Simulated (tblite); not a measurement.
Compound: C₁₁H₇N₃S₂.
Geometry (GFN2-xTB, Å), atoms numbered from 1 in this order:
```
atom  x, y, z in Å
C1    -4.6131   -1.0789    0.0983
C2    -5.0821    0.1966    0.1608
S3    -3.8192    1.3579    0.1484
C4    -2.6176    0.0999    0.0569
C5    -1.2277    0.4128    0.0105
C6    -0.6469    1.6655    0.0319
C7     0.7440    1.6238   -0.0284
C8     1.2383    0.3397   -0.0967
C9     2.6059   -0.0687   -0.1693
N10    2.8729   -1.3798   -0.2286
C11    4.1480   -1.6906   -0.2934
N12    5.1543   -0.8288   -0.3036
C13    4.7854    0.4424   -0.2417
N14    3.5495    0.8837   -0.1739
S15   -0.0305   -0.8396   -0.0864
C16   -3.2105   -1.1382    0.0392
H17   -5.2488   -1.9458    0.0949
H18   -6.0995    0.5294    0.2127
H19   -1.2252    2.5707    0.0897
H20    1.3898    2.4826   -0.0240
H21    4.3988   -2.7435   -0.3423
H22    5.5734    1.1863   -0.2476
H23   -2.6439   -2.0504   -0.0144
```

Computed geometry: GFN2-xTB, gas phase.

Masses are those of the commonest isotopes; rigid-rotor values at the optimised geometry. The values belong to one conformer with, in the numbering `[cH:1]1[cH:2][s:3][c:4](-[c:5]2[cH:6][cH:7][c:8](-[c:9]3[n:10][cH:11][n:12][cH:13][n:14]3)[s:15]2)[cH:16]1`, S3–C4–C5–C6 0°, C7–C8–C9–N10 180°.

Question: What are A, B and C (cm⁻¹)?

Answer: Ia = 277.08, Ib = 2660.93, Ic = 2938.01 u·Å²; 505379 MHz·u·Å²/I gives 1824, 189.9 and 172.0 MHz, that is A = 0.06084, B = 0.00634, C = 0.00574 cm⁻¹.

Question: What kind of rotor is it?

Answer: A near-prolate asymmetric top. Ray's parameter κ = (2B − A − C)/(A − C) = -0.978; −1 is the prolate and +1 the oblate limit.

Question: Is it planar, by Δ = Ic − Ia − Ib?

Answer: Planar: Δ = Ic − Ia − Ib = 0.00 u·Å². For a rigid frame Δ = −2 Σ m c², so it vanishes when all atoms lie in the ab plane; here none is more than 0.01 Å from it.

Question: Where do the levels up to J = 4 lie, in K?

Answer: Above 0(0,0), as E/k:
J = 1: 1(0,1) 0.017, 1(1,1) 0.096, 1(1,0) 0.097
J = 2: 2(0,2) 0.052, 2(1,2) 0.130, 2(1,1) 0.132, 2(2,1) 0.368, 2(2,0) 0.368
J = 3: 3(0,3) 0.104, 3(1,3) 0.180, 3(1,2) 0.186, 3(2,2) 0.420, 3(2,1) 0.420, 3(3,1) 0.814, 3(3,0) 0.814
J = 4: 4(0,4) 0.174, 4(1,4) 0.248, 4(1,3) 0.257, 4(2,3) 0.489, 4(2,2) 0.489, 4(3,2) 0.883, 4(3,1) 0.883, 4(4,1) 1.435, 4(4,0) 1.435
The levels of one J sum to (2J + 1)J(J + 1)(A + B + C)/3.

Question: Estimate the classical rotational partition function at 10 K, 200 K and 500 K.

Answer: Point group Cs, symmetry number σ = 1; q = (√π/σ)·√((kT/h)³/(ABC)), k/h = 20836.6 MHz/K: 21800 at 10 K, 1950000 at 200 K, 7720000 at 500 K.

Its GFN2-xTB frequencies are all real (lowest 36 cm⁻¹). No vibrational averaging or centrifugal distortion is included, and the geometry carries the error of its method.

Hardware: Arm Neoverse V2, 2 threads, no GPU, shared host with 96 logical CPUs at a one-minute load of 37. Cost: 0.25 s wall, 0.36 s CPU. These figures are those of the optimisation.
